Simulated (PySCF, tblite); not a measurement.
Isomers of C5H8ClFO, one GFN2-xTB conformer each. Single-point energies are computed at PBE0/pcSseg-1 (PySCF, gas phase, no added dispersion term), electronic only.

```json
{"SMILES": "FCO[C@@H]1CC[C@@H]1Cl", "GFN2-xTB relative energy (kcal/mol)": "9.1"}
{"SMILES": "C=C(COC)[C@@H](F)Cl", "GFN2-xTB relative energy (kcal/mol)": "28.0"}
{"SMILES": "CC[C@](C)(F)C(=O)Cl", "GFN2-xTB relative energy (kcal/mol)": "0.0"}
```

Conformers: `[F:1][CH2:2][O:3][C@@H:4]1[CH2:5][CH2:6][C@@H:7]1[Cl:8]` with F1–C2–O3–C4 69°, C2–O3–C4–C5 -179°, O3–C4–C5–C6 -129°, C4–C5–C6–C7 10°, C5–C6–C7–Cl8 106°, O3–C4–C7–C6 125°; `[CH2:1]=[C:2]([CH2:3][O:4][CH3:5])[C@@H:6]([F:7])[Cl:8]` with C1–C2–C3–O4 126°, C2–C3–O4–C5 179°, C1–C2–C6–F7 -15°; `[CH3:1][CH2:2][C@:3]([CH3:4])([F:5])[C:6](=[O:7])[Cl:8]` with C1–C2–C3–C4 -178°, C2–C3–C6–O7 120°.

What does PBE0/pcSseg-1 give for the same structures?

| SMILES | PBE0/pcSseg-1 E (Eh) | PBE0/pcSseg-1 (kcal/mol) | GFN2-xTB (kcal/mol) | point group |
| --- | --- | --- | --- | --- |
| CC[C@](C)(F)C(=O)Cl | -830.00742 | 0.0 | 0.0 | C1 |
| FCO[C@@H]1CC[C@@H]1Cl | -829.96192 | 28.5 | 9.1 | C1 |
| C=C(COC)[C@@H](F)Cl | -829.94929 | 36.5 | 28.0 | C1 |

Both levels put the same isomer lowest; measured from each level's own lowest isomer, the values differ by up to 19.4 kcal/mol (FCO[C@@H]1CC[C@@H]1Cl: 9.1 against 28.5). As drawn, the lowest has a C=O bond, which the highest lacks; the highest has a C=C bond outside aromatic rings, which the lowest lacks.

Which frontier levels, dipoles and rotational constants go with these structures?

| SMILES | HOMO (eV, PBE0/pcSseg-1) | LUMO (eV) | dipole (D) | A, B, C (MHz) |
| --- | --- | --- | --- | --- |
| CC[C@](C)(F)C(=O)Cl | -8.65 | -1.23 | 3.19 | 2036, 1402, 1291 |
| FCO[C@@H]1CC[C@@H]1Cl | -8.12 | 0.60 | 1.83 | 2486, 1247, 938.3 |
| C=C(COC)[C@@H](F)Cl | -7.78 | -0.69 | 3.12 | 2327, 1053, 881.0 |

What happens when harmonic zero-point energies from GFN2-xTB frequencies are added?

| SMILES | ZPE (kcal/mol) | electronic (kcal/mol) | with ZPE (kcal/mol) |
| --- | --- | --- | --- |
| CC[C@](C)(F)C(=O)Cl | 76.4 | 0.0 | 0.0 |
| FCO[C@@H]1CC[C@@H]1Cl | 77.6 | 28.5 | 29.7 |
| C=C(COC)[C@@H](F)Cl | 75.5 | 36.5 | 35.5 |

The zero-point energies span 2.1 kcal/mol. The order is unchanged.

Wall-clock times with 16 atoms in the input: PBE0/pcSseg-1 NMR shielding in PySCF (3 runs), 27 s to 2.5 min each. They ran on one thread of various Arm Neoverse and Intel Xeon processors. Each time covers all that its run computed. The hosts were shared, so the times are rough.
